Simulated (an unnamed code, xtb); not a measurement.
**Ligand exchange: C2H11NSi3 + C3H9BO → C2H10OSi3 + C3H10BN**

Species: C2H11NSi3 `C=C[Si](N)([SiH3])[SiH3]`, singlet; C3H9BO `CC(C)BO`, singlet; C2H10OSi3 `C=C[Si](O)([SiH3])[SiH3]`, singlet; C3H10BN `CC(C)BN`, singlet. The partners trade NH2 for OH: Si–NH2 and B–OH bonds give way to Si–OH and B–NH2.

Shapes, held fixed at every level: PBE0-D4/def2-TZVP. Flexible molecules stand in one conformer, not always the lowest. Programs: unnamed code, xtb 6.7.1. Electronic energies: no zero-point or thermal term.

| level | kind | ΔE (kJ/mol) | less CCSD(T)/CBS estimate |
| --- | --- | --- | --- |
| GFN0-xTB | semi-empirical | -50.3 | -15.0 |
| BHLYP-D4/def2-TZVPP | global hybrid | -36.3 | -1.0 |
| r2SCAN0-D4/def2-TZVPP | global hybrid | -36.3 | -1.0 |
| B2PLYP/def2-TZVPP | double hybrid | -37.4 | -2.1 |
| MP2/def2-SVP | perturbation theory | -25.7 | +9.6 |
| CCSD(T)/def2-SVP | coupled cluster or CI | -26.4 | +8.9 |
| CCSD/def2-SVP | coupled cluster or CI | -26.6 | +8.7 |
| CCSD(T)/CBS estimate | coupled cluster or CI | -35.3 | 0.0 |

The highest level, CCSD(T)/CBS estimate, gives ΔE = -35.3 kJ/mol; the levels span -50.3 to -25.7. The column of differences is taken from that level and isn't an error. No measured value is set beside it here. The CBS estimate extrapolates MP2 from def2-TZVPP and def2-QZVPP and adds CCSD(T) − MP2 in the triple-zeta set, cores frozen.

The unnamed code was a development build.
